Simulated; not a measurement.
CH4FOSi, SMILES `[CH2][SiH](O)F` radical, relaxed with UKS PBE-D4/def2-SVP from a rough embedded geometry. The force threshold is 0.03 eV/Å; the program also tests the step.

Charge 0, multiplicity 2.

Start:

```xyz
8

C     0.587   -0.693   -0.909
Si   -0.214    0.520    0.047
O     0.220    0.376    1.608
F    -1.849    0.267    0.030
H    -0.012   -1.278   -1.677
H     1.637   -0.906   -0.869
H     0.075    1.881   -0.411
H    -0.443   -0.167    2.181
```

```csv
step,energy (eV),largest force (eV/Å),largest move (Å)
1,-13727.1851,2.721,0.000
2,-13727.4586,1.062,0.055
3,-13727.5249,0.213,0.054
4,-13727.5530,0.150,0.175
5 (rejected),-13727.5486,0.484,0.143
6,-13727.5614,0.345,0.070
7,-13727.5745,0.105,0.100
8,-13727.5757,0.183,0.086
9,-13727.5785,0.050,0.045
10,-13727.5787,0.032,0.016
11,-13727.5789,0.019,0.009
```

End:

```xyz
8

C     0.541   -0.748   -0.891
Si   -0.308    0.588    0.064
O     0.014    0.497    1.701
F    -1.915    0.415   -0.216
H     0.002   -1.443   -1.558
H     1.635   -0.890   -0.859
H     0.081    1.978   -0.324
H    -0.049   -0.397    2.082
```

Hardware: 4 threads of a server CPU on a shared host. Wall time 13 s, peak host memory 0.17 GiB.

Hardware for the timed runs behind this: 4 threads of Intel Xeon Platinum 8581C. The machines were shared with other jobs. The program was a development build.
